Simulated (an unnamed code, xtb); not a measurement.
One start, two levels: HfFCl3, start shape: tetrahedral.

```xyz
5

Hf     0.0294     0.0623     0.0656
F      0.7873     1.6688     1.7566
Cl    -0.4179     1.4539    -2.4716
Cl    -2.4696    -1.1806     0.9509
Cl     2.0709    -2.0044    -0.3015
```
Charge 0, spin multiplicity 1.

With GFN2-xTB in xtb the first stationary point (minimum) lies 288.5 kJ/mol below the start; the intended bonds are there, in a shape that is four-coordinate with largest angles of 118° and 118°; point group C3v.

Question: What does PBE0/def2-TZVP with def2 ECPs, restricted as run in the unnamed code give from the same start?

Answer: The same connectivity: the first stationary point (minimum) lies 719.5 kJ/mol below the start; the intended bonds are there, in a shape that is tetrahedral; point group C3v.
Distances (Å): Hf1–F2 1.881, Hf1–Cl3 2.326, Hf1–Cl4 2.326, Hf1–Cl5 2.326; angles (°): F2–Hf1–Cl3 108.7, F2–Hf1–Cl4 108.7, F2–Hf1–Cl5 108.7, Cl3–Hf1–Cl4 110.2, Cl3–Hf1–Cl5 110.2, Cl4–Hf1–Cl5 110.2. Spin–orbit coupling is left out, which matters for heavy atoms. Bonds are judged by distance (1.2 times the sum of covalent radii, 1.32 for bridging hydrogen, 1.5 where pieces are held stiffly; atoms across a flat four-ring of two O, N, S or halogen bridges, and doubly bridged s-block atoms, are not joined).
